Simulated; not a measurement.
Reactions of CH5BOS, SMILES `CB(O)S`.

Gas-phase electronic energies from the program, PBE0-D4/def2-TZVP geometries. CBS: MP2 limit from def2 TZ/QZ plus the TZ coupled-cluster correction, frozen cores. This one scheme is used for every species. def2 core potentials past Kr. For Mo outer-core shells are correlated without core-valence functions, which leaves a few kJ/mol of doubt a bond. Each species was taken in one conformer, which may not be the lowest.

Question: Order these by ΔE at CCSD(T)/CBS, lowest first. (An estimate is asked.)
A. `CB(O)S` + NH₃ → `CB(N)O` + H₂S
B. `CB(O)S` + `C[O][Mo](=[O])([OH])([Cl])[Cl]` → `COB(C)S` + `[O]=[Mo]([OH])([OH])([Cl])[Cl]`
C. `CB(O)S` + CH₃OH → `COB(C)O` + H₂S
D. `CB(O)S` + `CO[SiH2]N` → `CN[SiH2]OC` + `OBS`

Answer: C (-65.7 kJ/mol), A (-36.2 kJ/mol), B (+20.5 kJ/mol), D (+89.6 kJ/mol).

Largest T1 diagnostic: 0.024, for `[O]=[Mo]([OH])([OH])([Cl])[Cl]`.

Wall times of runs on species here: PBE0-D4/def2-TZVP vibrational analysis (9 runs), 2.9 s to 2.7 min each. They ran on 2 to 4 threads of AMD EPYC 7R13 or AMD EPYC 9B14 (where recorded), plus one NVIDIA H100 GPU for one of the runs. Some shared hosts and GPUs; development build.
